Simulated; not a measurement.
One geometry of trans-V(py)2Br4 (C₁₀H₁₀Br₄N₂V), several levels of theory.

```yaml
crystal:
  periodic: [false, false, false]
  atoms:
    - {symbol: Br, position_ang: [2.439217, -0.051593, 0.014682]}
    - {symbol: Br, position_ang: [-2.439712, 0.049951, -0.014916]}
    - {symbol: Br, position_ang: [0.067650, 2.437452, 0.030962]}
    - {symbol: Br, position_ang: [-0.069127, -2.437555, 0.021670]}
    - {symbol: C, position_ang: [0.837418, 0.782917, 2.869431]}
    - {symbol: C, position_ang: [0.859228, 0.807436, 4.267362]}
    - {symbol: C, position_ang: [-0.030734, -0.008588, 4.978264]}
    - {symbol: C, position_ang: [-0.912006, -0.822341, 4.254021]}
    - {symbol: C, position_ang: [-0.873435, -0.793219, 2.856537]}
    - {symbol: C, position_ang: [-0.766195, 0.864181, -2.872049]}
    - {symbol: C, position_ang: [-0.785806, 0.897530, -4.270150]}
    - {symbol: C, position_ang: [0.031465, 0.008688, -4.982473]}
    - {symbol: C, position_ang: [0.839605, -0.882371, -4.262405]}
    - {symbol: C, position_ang: [0.801729, -0.853506, -2.864587]}
    - {symbol: N, position_ang: [-0.013887, -0.003960, 2.171102]}
    - {symbol: N, position_ang: [0.013199, 0.004110, -2.180644]}
    - {symbol: V, position_ang: [-0.000518, -0.000059, 0.006673]}
    - {symbol: H, position_ang: [1.517636, 1.407233, 2.273521]}
    - {symbol: H, position_ang: [1.573659, 1.466448, 4.780923]}
    - {symbol: H, position_ang: [-0.037402, -0.010318, 6.078764]}
    - {symbol: H, position_ang: [-1.632417, -1.483108, 4.756869]}
    - {symbol: H, position_ang: [-1.546383, -1.415622, 2.250444]}
    - {symbol: H, position_ang: [-1.388711, 1.542094, -2.271095]}
    - {symbol: H, position_ang: [-1.439630, 1.617610, -4.783161]}
    - {symbol: H, position_ang: [0.038457, 0.010380, -6.083143]}
    - {symbol: H, position_ang: [1.500296, -1.600681, -4.769054]}
    - {symbol: H, position_ang: [1.416404, -1.533120, -2.257557]}
basis:
  gaussian: {orbitals: def2-TZVP, fitting: {mean_field: def2-universal-jkfit}, initial_orbitals: start.molden}
magnetization: {spin_polarized: true, initial_magnetization: 1}
hamiltonian: {xc: pbe0, dispersion: d4}
scf: {omitted_lower_state_checks: [starts]}
output: {orbitals: {seedname: orbitals}}
```

The file start.molden holds the orbitals of an earlier run on this structure, at another level or in another basis.

```sh
$ dft run in.yaml --threads 2 --pin off --events-out ev --progress --plain --max-ram 22528MiB --backend cuda --devices 0, --max-vram 18GiB
```

Output, abridged:

```
Functional definition: PBE0
2412 factors; integrals over basis functions are off by at most 3.9e-1 eV
mean field evaluation 1: about -319334.3761 eV, gradient 2.1e2 eV
mean field evaluation 2: about -319342.1668 eV, gradient 9.0e0 eV
mean field evaluation 4: about -319342.4539 eV, gradient 2.8e-1 eV
mean field evaluation 8: about -319342.4550 eV, gradient 2.6e-5 eV
mean field -319342.45502576 eV, -11735.6187641063 hartree, gradient 3.4e-6 eV, S^2 0.778493; 0 other end points of the search recorded, 0 dependent functions left out
reference -319342.45507575 eV, -11735.6187659432 hartree; 124, 123 occupied and 545, 546 virtual orbitals, 2412 factors
Total energy: -319343.66022807 eV, -11735.6630544741 hartree
Checks for a lower state left out: starts
```

It took 14 s on 2 threads of AMD EPYC 7R13 on a shared host and a share (18 GiB) of an NVIDIA H100 80GB HBM3, peak host memory 1.4 GiB.

As the first input, with `gaussian: {orbitals: def2-SVP, initial_orbitals: start.molden}`, `hamiltonian: {xc: pbe, dispersion: d4}` (abridged; 7.5 s):

```
Functional definition: PBE
mean field -319280.75965559 eV, -11733.3515010712 hartree, gradient 2.8e-6 eV, S^2 0.780217
Total energy: -319282.13103396 eV, -11733.4018982968 hartree
Checks for a lower state left out: starts
```

First input, but with `hamiltonian: {xc: r2scan, dispersion: d4}` (abridged; 13 s):

```
Functional definition: r2SCAN
mean field -319387.65424711 eV, -11737.2798048537 hartree, gradient 2.0e-6 eV, S^2 0.794037
Total energy: -319388.03707159 eV, -11737.2938733939 hartree
Checks for a lower state left out: starts
```

The first input with `gaussian: {orbitals: def2-SVP, initial_orbitals: start.molden}`, `hamiltonian: {xc: pbe}`, `correlation: {method: rpa}` and without the key `output` (abridged; 11 s):

```
Functional definition: PBE
mean field -319280.75963234 eV, -11733.3515002166 hartree, gradient 2.9e-6 eV, S^2 0.780217
53 core orbitals not correlated: weight in the atoms' cores, before any rotation towards them, 1.000 or more for the frozen orbitals, at most 0.000 for the correlated occupied ones
Total energy: -319150.83084234 eV, -11728.5767052530 hartree
Checks for a lower state left out: starts
```

Geometry: PBE-D4/def2-SVP.

Correlated methods freeze 53 core orbitals; core or outer-core shells of Br, V are correlated, in sets that lack core-valence functions. Single mean-field runs in def2-TZVP are fitted with def2-universal-jkfit. No other spin state of charge 0 was run.
